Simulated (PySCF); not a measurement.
C2H5Ga (SMILES C=[CH][GaH2]), singlet, at a GFN2-xTB geometry (such geometries of metal compounds can be far from the true shape), with bond 7-5 at 1.8 times its length.

Here is a job for PySCF.
```python
from pyscf import gto, scf, mcscf, mp
import numpy

mol = gto.M(
    atom='''
Ga   -0.071319    0.090295    0.733806
H    -0.886100    1.443076    0.804955
H     0.306161   -0.590981    2.112374
C     0.393416   -0.612460   -1.088303
C    -0.018223    0.112412   -2.124432
H     0.950097   -1.531709   -1.266553
H     0.310708   -0.362924   -3.985010
H    -0.574949    1.032432   -1.964254
''',
    basis='sto-3g',
    charge=0,
    spin=0,
    verbose=4,
)

mf = scf.RHF(mol)
mf.kernel()
mc = mcscf.CASSCF(mf, 4, 6)
mc.fix_spin_(ss=0.0)
noons, natorbs = mcscf.addons.make_natural_orbitals(mp.MP2(mf).run())
mc.kernel(natorbs)
occ = numpy.linalg.eigvalsh(mc.fcisolver.make_rdm1(mc.ci, mc.ncas, mc.nelecas))[::-1]
ss = mc.fcisolver.spin_square(mc.ci, mc.ncas, mc.nelecas)[0]
print('natural occupations', occ.round(4), ' <S^2>', round(ss, 4))
```

Q: What nuclear repulsion energy does CASSCF(6,4)/STO-3G run with PySCF give?

A: 150.3654 Eh

Q: Predict the SCF-reference HOMO energy from CASSCF(6,4)/STO-3G.

A: -6.88 eV

Q: Give the SCF-reference Mulliken (on the basis functions themselves) charges in atom order at the level CASSCF(6,4)/STO-3G.

A: Ga1 0.42, H2 -0.12, H3 -0.11, C4 -0.23, C5 -0.04, H6 0.06, H7 -0.05, H8 0.06
